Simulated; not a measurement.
Ga2+, 29 electrons, occupied as [Ar] 3d10 4s1 (the NIST ground configuration).

Method: scalar-relativistic Kohn-Sham, PBE, spin-polarised, spherical densities, finite nucleus; open shells are filled with parallel spins first; Fermi nuclear charge, rms radius 3.9973 fm; computed with a radial shooting solver on a logarithmic mesh with Libxc functionals.

Energy parts (eV):
| part | energy |
|---|---|
| total | -52870.476 |
| kinetic | 53769.918 |
| electron-nucleus | -126830.485 |
| Hartree | 22231.539 |
| exchange-correlation | -2041.447 |

Orbitals (lengths in bohr, moments of r in powers of bohr; r(max) is where P^2 peaks):
| orbital | occ. | eigenvalue (eV) | r(max) |
|---|---|---|---|
| 1s up | 1 | -10250.40 | 0.03178 |
| 1s down | 1 | -10250.33 | 0.03178 |
| 2s up | 1 | -1282.500 | 0.1824 |
| 2s down | 1 | -1282.487 | 0.1824 |
| 2p up | 3 | -1119.061 | 0.1464 |
| 2p down | 3 | -1119.038 | 0.1464 |
| 3s up | 1 | -168.4603 | 0.5646 |
| 3s down | 1 | -168.3861 | 0.5646 |
| 3p up | 3 | -119.2124 | 0.5670 |
| 3p down | 3 | -119.1102 | 0.5670 |
| 3d up | 5 | -39.4500 | 0.5339 |
| 3d down | 5 | -39.1939 | 0.5332 |
| 4s up | 1 | -26.6943 | 1.780 |
| 4s down | 0 | -25.2942 | 1.775 |
| 4p up | 0 | -18.3047 | 2.114 |
| 4p down | 0 | -16.8681 | 2.117 |

The highest occupied level is 4s up at -26.694 eV. The spin density at the nucleus is 17.43 e/bohr^3 (1s 0.11, 2s 0.08, 3s -0.14, 4s 17.37).

Time and hardware: the calculation behind this took 0.18 s of wall time on one thread (processor not recorded).
